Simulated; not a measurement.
Job for C₄H₁₀N, SMILES [CH2]C(C)(C)N, multiplicity 2, B3LYP-D3(BJ)/def2-SVP.

Input:
```yaml
crystal:
  periodic: [false, false, false]
  atoms:
    - {symbol: C, position_ang: [1.14737334, 0.99655261, -0.00000004]}
    - {symbol: C, position_ang: [0.04607729, 0.00771306, -0.00000000]}
    - {symbol: C, position_ang: [0.06813674, -0.86386766, -1.25648680]}
    - {symbol: C, position_ang: [0.06813676, -0.86386761, 1.25648684]}
    - {symbol: N, position_ang: [-1.24133993, 0.74327690, -0.00000000]}
    - {symbol: H, position_ang: [1.44927707, 1.46344266, -0.91925384]}
    - {symbol: H, position_ang: [1.44927709, 1.46344270, 0.91925374]}
    - {symbol: H, position_ang: [0.05324944, -0.24384351, -2.14995345]}
    - {symbol: H, position_ang: [-0.80446558, -1.51097686, -1.26885113]}
    - {symbol: H, position_ang: [0.96692360, -1.47392694, -1.27284935]}
    - {symbol: H, position_ang: [-0.80446556, -1.51097680, 1.26885121]}
    - {symbol: H, position_ang: [0.05324949, -0.24384342, 2.14995346]}
    - {symbol: H, position_ang: [0.96692362, -1.47392688, 1.27284940]}
    - {symbol: H, position_ang: [-1.30946724, 1.33424416, -0.82192690]}
    - {symbol: H, position_ang: [-1.30946722, 1.33424419, 0.82192687]}
basis:
  gaussian:
    orbitals: def2-SVP
hamiltonian:
  xc: b3lyp
  dispersion: d3bj
magnetization: {spin_polarized: true, initial_magnetization: 1}
relax: {f_tol: 0.002, max_steps: 200}
```

It prints:

```
WARN dft: RAYON_NUM_THREADS=2 ignored (pool sized by the plan → 2); use --threads N
Functional definition: B3LYP
integrals: 0.09 GiB planned
1383 factors; integrals over basis functions are off by at most 2.4e-4 eV
mean field: 0.99 GiB planned
mean field evaluation 1: about -5784.3288 eV, gradient 4.8e1 eV
mean field evaluation 2: about -5778.1605 eV, gradient 5.9e1 eV
mean field evaluation 4: about -5795.3607 eV, gradient 2.6e0 eV
mean field evaluation 8: about -5795.4180 eV, gradient 5.1e-2 eV
mean field evaluation 16: about -5795.4180 eV, gradient 3.1e-5 eV
mean field -5795.41799574 eV, -212.9776830680 hartree, gradient 3.1e-5 eV, S^2 0.754309; 0 other end points of the search recorded, 0 dependent functions left out
the calculation of the forces begins
reference -5795.41823257 eV, -212.9776917712 hartree; 21, 20 occupied and 99, 100 virtual orbitals, 1383 factors
relax step   1: F+E_penalty+E_count = -5795.94816239 eV  Δ(F+E_penalty+E_count) = +0.000e0 eV  max|allowed force component| = 6.377e-1 eV/Å  Δτ_max = 0.0000 Å  (30 SCF iters, accepted)
these checks for a lower state are left out or cut short: starts, cluster_reference, orbital_swaps, neighbouring_geometries, increment
integrals: 0.09 GiB planned
1383 factors; integrals over basis functions are off by at most 2.6e-4 eV
mean field: 0.99 GiB planned
mean field -5795.47006898 eV, -212.9795967243 hartree, gradient 8.6e-5 eV, S^2 0.754378; 0 other end points of the search recorded, 0 dependent functions left out
the calculation of the forces begins
reference -5795.47030688 eV, -212.9796054668 hartree; 21, 20 occupied and 99, 100 virtual orbitals, 1383 factors
relax step   2: F+E_penalty+E_count = -5795.99708353 eV  Δ(F+E_penalty+E_count) = -4.892e-2 eV  max|allowed force component| = 2.584e-1 eV/Å  Δτ_max = 0.0298 Å  (30 SCF iters, accepted)
these checks for a lower state are left out or cut short: starts, cluster_reference, orbital_swaps, neighbouring_geometries, increment
integrals: 0.09 GiB planned
1383 factors; integrals over basis functions are off by at most 2.6e-4 eV
mean field: 0.99 GiB planned
mean field -5795.47755627 eV, -212.9798718771 hartree, gradient 8.2e-5 eV, S^2 0.754401; 0 other end points of the search recorded, 0 dependent functions left out
the calculation of the forces begins
reference -5795.47779449 eV, -212.9798806315 hartree; 21, 20 occupied and 99, 100 virtual orbitals, 1383 factors
relax step   3: F+E_penalty+E_count = -5796.00314751 eV  Δ(F+E_penalty+E_count) = -6.064e-3 eV  max|allowed force component| = 5.273e-2 eV/Å  Δτ_max = 0.0184 Å  (30 SCF iters, accepted)
these checks for a lower state are left out or cut short: starts, cluster_reference, orbital_swaps, neighbouring_geometries, increment
integrals: 0.09 GiB planned
1383 factors; integrals over basis functions are off by at most 2.6e-4 eV
mean field: 0.99 GiB planned
mean field evaluation 32: about -5795.4774 eV, gradient 1.8e-1 eV
mean field -5795.47763408 eV, -212.9798747367 hartree, gradient 2.2e-5 eV, S^2 0.754394; 0 other end points of the search recorded, 0 dependent functions left out
the calculation of the forces begins
reference -5795.47787225 eV, -212.9798834891 hartree; 21, 20 occupied and 99, 100 virtual orbitals, 1383 factors
relax step   4: F+E_penalty+E_count = -5796.00335052 eV  Δ(F+E_penalty+E_count) = -2.030e-4 eV  max|allowed force component| = 2.008e-2 eV/Å  Δτ_max = 0.0045 Å  (26 SCF iters, accepted)
these checks for a lower state are left out or cut short: starts, cluster_reference, orbital_swaps, neighbouring_geometries, increment
integrals: 0.09 GiB planned
1383 factors; integrals over basis functions are off by at most 2.6e-4 eV
mean field: 0.99 GiB planned
mean field -5795.47762454 eV, -212.9798743859 hartree, gradient 6.3e-5 eV, S^2 0.754396; 0 other end points of the search recorded, 0 dependent functions left out
the calculation of the forces begins
reference -5795.47786265 eV, -212.9798831366 hartree; 21, 20 occupied and 99, 100 virtual orbitals, 1383 factors
relax step   5: F+E_penalty+E_count = -5796.00340311 eV  Δ(F+E_penalty+E_count) = -5.260e-5 eV  max|allowed force component| = 2.335e-3 eV/Å  Δτ_max = 0.0018 Å  (24 SCF iters, accepted)
these checks for a lower state are left out or cut short: starts, cluster_reference, orbital_swaps, neighbouring_geometries, increment
integrals: 0.09 GiB planned
1383 factors; integrals over basis functions are off by at most 2.6e-4 eV
mean field: 0.99 GiB planned
mean field -5795.47763451 eV, -212.9798747523 hartree, gradient 1.5e-5 eV, S^2 0.754396; 0 other end points of the search recorded, 0 dependent functions left out
the calculation of the forces begins
reference -5795.47787263 eV, -212.9798835031 hartree; 21, 20 occupied and 99, 100 virtual orbitals, 1383 factors
relax step   6: F+E_penalty+E_count = -5796.00340417 eV  Δ(F+E_penalty+E_count) = -1.058e-6 eV  max|allowed force component| = 1.350e-3 eV/Å  Δτ_max = 0.0003 Å  (22 SCF iters, accepted)
integrals: 0.09 GiB planned
1383 factors; integrals over basis functions are off by at most 2.6e-4 eV
mean field: 0.99 GiB planned
mean field evaluation 64: about -5795.4776 eV, gradient 3.3e-5 eV
mean field -5795.47763451 eV, -212.9798747523 hartree, gradient 1.5e-5 eV, S^2 0.754396; 1 other end points of the search recorded, 0 dependent functions left out
the calculation of the forces begins
reference -5795.47787263 eV, -212.9798835031 hartree; 21, 20 occupied and 99, 100 virtual orbitals, 1383 factors
Total energy: -5796.00364229 eV, -212.9992051819 hartree
Atom 0 at     1.162132     0.996324    -0.000000 Å, force    -0.000030     0.000250    -0.000000 eV/Å
Atom 1 at     0.029718     0.012330    -0.000000 Å, force     0.000925    -0.001350    -0.000000 eV/Å
Atom 2 at     0.063219    -0.862433    -1.258841 Å, force    -0.000069     0.000355     0.000183 eV/Å
Atom 3 at     0.063219    -0.862433     1.258841 Å, force    -0.000069     0.000355    -0.000183 eV/Å
Atom 4 at    -1.272804     0.732969    -0.000000 Å, force    -0.000995     0.001246     0.000000 eV/Å
Atom 5 at     1.486852     1.459797    -0.936962 Å, force     0.000057     0.000065    -0.000069 eV/Å
Atom 6 at     1.486852     1.459797     0.936962 Å, force     0.000057     0.000065     0.000069 eV/Å
Atom 7 at     0.026605    -0.239758    -2.168463 Å, force     0.000059    -0.000193    -0.000111 eV/Å
Atom 8 at    -0.804285    -1.539257    -1.274267 Å, force     0.000208     0.000078     0.000089 eV/Å
Atom 9 at     0.986920    -1.459481    -1.297387 Å, force    -0.000135    -0.000150     0.000002 eV/Å
Atom 10 at    -0.804285    -1.539257     1.274267 Å, force     0.000208     0.000078    -0.000089 eV/Å
Atom 11 at     0.026605    -0.239758     2.168463 Å, force     0.000059    -0.000193     0.000111 eV/Å
Atom 12 at     0.986920    -1.459481     1.297387 Å, force    -0.000135    -0.000150    -0.000002 eV/Å
Atom 13 at    -1.319125     1.349163    -0.814524 Å, force    -0.000070    -0.000229     0.000768 eV/Å
Atom 14 at    -1.319125     1.349163     0.814524 Å, force    -0.000070    -0.000229    -0.000768 eV/Å
Dipole moment:     0.063960     0.181481     0.000000 e Å
```

The calculation finished and met its thresholds.
